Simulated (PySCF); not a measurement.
**Unknown compound**

An unknown has the formula C₆H₆FN. Its calculated NMR data are:

¹H NMR (300 MHz, computed): δ 7.05 (m, 1H), 7.02 (m, 1H), 6.67 (m, 1H), 6.67 (m, 1H), 3.20 (br s, 2H).

¹³C{¹H} NMR (computed): δ 156.9 (d, J = 299.2 Hz), 140.0 (d, J = 9.6 Hz), 129.7, 121.2 (d, J = 3.6 Hz), 120.2 (d, J = 16.4 Hz), 118.0 (d, J = 2.3 Hz).

[PySCF: J couplings at B3LYP/pcJ-1 (spin–dipole term only in couplings to heteroatoms); shielding tensors at PBE0/pcSseg-1 (GIAO); geometry from PBE0-D3(BJ)/def2-SVP; averaged over atoms made equivalent by symmetry, fast rotation or ring inversion; one conformer; non-relativistic; isolated molecule]

Chemical shifts δ = σref − σ; TMS for ¹H and ¹³C, all at this level.

Task: Which candidate is it?
A. Nc1cccc(F)c1
B. C=C(F)C/C=C\C#N
C. Nc1ccccc1F

Result: C. 

1. The formula gives 4 degrees of unsaturation (1 ring in the answer).
2. 6 carbon signals for 6 carbons: no two carbons are equivalent.
3. Carbon types of the structure: 2 × C, 4 × CH, leaving 2 H on heteroatoms.
4. δC 156.9: aromatic carbon bearing fluorine; σ withdrawal by the attached heteroatom moves it downfield of the ring CH carbons.
5. δC 140.0: aromatic carbon bearing nitrogen; σ withdrawal by the attached heteroatom moves it downfield of the ring CH carbons.
6. δC 129.7, 121.2, 120.2, 118.0: aromatic CH.
7. δH 7.05, 7.02, 6.67, 6.67: hydrogen on an aromatic CH.
8. δH 3.20: hydrogen on an aniline-type nitrogen; exchangeable; this is the value without hydrogen bonding to other molecules.

The others: Nc1cccc(F)c1 has carbons computed at 172.0, 153.1, 136.3, 111.4, 108.2, 103.4; C=C(F)C/C=C\C#N would give 5 signals for carbon-bound and other non-exchanging H, not 4.

OH/NH shifts are gas-phase values; hydrogen bonding in solution moves them, usually downfield. C–F couplings over four or more bonds (about 3 Hz to the para carbon of a fluoroarene) are left out. Common functionals overestimate the size of one-bond C–F couplings by tens of Hz; these are unscaled. Splittings below 1 Hz are ignored in the labels, and close J values are merged. Unscaled 3J(H,H) at this level run about 10 % above measured values. Shifts are as computed. Against solution values, carbons near 30 ppm lie about +2 ppm off and those near 130 ppm about +5 ppm. Of 1211 compounds with measured shifts, 218 miss one by over three times the rms of a fit or turn the order of signals round; such compounds aren't used in these exercises.

Wall-clock times with 14 atoms in the input: PBE0/pcSseg-1 NMR shielding (3 runs), 18 to 22 s each; B3LYP/pcJ-1 indirect spin-spin coupling, 72 s. They ran on one thread of Arm Neoverse V1 (where recorded). The times give a sense of scale, and aren't a controlled comparison. Some hosts were shared with other jobs, which can slow a run.
